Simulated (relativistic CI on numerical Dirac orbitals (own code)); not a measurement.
**Sensitivity of the levels of Bh LXIII to α and to the nuclear radius**

Calculated at this level of theory: Dirac-Coulomb-Breit CI, orbitals from a KLI potential per configuration, derivatives by finite differences, unscaled Slater integrals, QED left out (own radial code, finite nucleus).

Configurations in the expansion (outside the closed core [Ar] 3d10): 4s2 4p6 4d9, 4s2 4p6 4d8 4f, 4s2 4p5 4d10, 4s2 4p5 4d9 4f, 4s 4p6 4d10, 4s 4p6 4d9 4f, 4s2 4p6 4d8 5s, 4s2 4p4 4d10 4f. Levels of other configurations are missing.

With x = (α/α₀)² − 1 an excitation energy changes as ω = ω₀ + qx; K = 2q/ω₀ is the relative enhancement. Terms are leading LS components, so labels can repeat. The field-shift factor is F = δν/δ⟨r²⟩ for the transition from the lowest level.

Lowest level 4s2 4p6 4d9 2D_5/2.

| Level | ω₀ (cm⁻¹) | q (cm⁻¹) | F (GHz/fm²) |
| --- | --- | --- | --- |
| 4s2 4p6 4d9 2D_3/2 | 967335 | 1.012e+06 | 198 |
| 4s2 4p6 4d8 4f 2F°_5/2 | 2831849 | 25600 | 336 |
| 4s2 4p6 4d8 4f 4P°_3/2 | 2855050 | 33430 | 338 |
| 4s2 4p6 4d8 4f 4F°_7/2 | 2863691 | 32800 | 339 |
| 4s2 4p6 4d8 4f 2I°_13/2 | 2887387 | 15260 | 339 |
| 4s2 4p6 4d8 4f 4G°_9/2 | 2903550 | 23870 | 340 |
| 4s2 4p6 4d8 4f 2F°_5/2 | 2908725 | 34950 | 339 |
| 4s2 4p6 4d8 4f 4H°_11/2 | 2922878 | 22130 | 340 |
| 4s2 4p6 4d8 4f 2G°_7/2 | 2951900 | 28600 | 336 |
| 4s2 4p6 4d8 4f 2D°_3/2 | 2959903 | 30140 | 341 |
| 4s2 4p6 4d8 4f 2H°_9/2 | 2985522 | 24970 | 341 |
| 4s2 4p6 4d8 4f 2P°_1/2 | 2992608 | 25020 | 341 |
| 4s2 4p6 4d8 4f 2F°_5/2 | 3082333 | 35660 | 348 |

At this charge energies of transitions that change n are usually good to better than 1 %, and those within a shell (Δn = 0) to a few per cent.

(1) Which transition from the lowest level has the largest |K|?

Answers

(1) 4s2 4p6 4d9 2D_3/2 at 967335 cm⁻¹, K = 2.09.
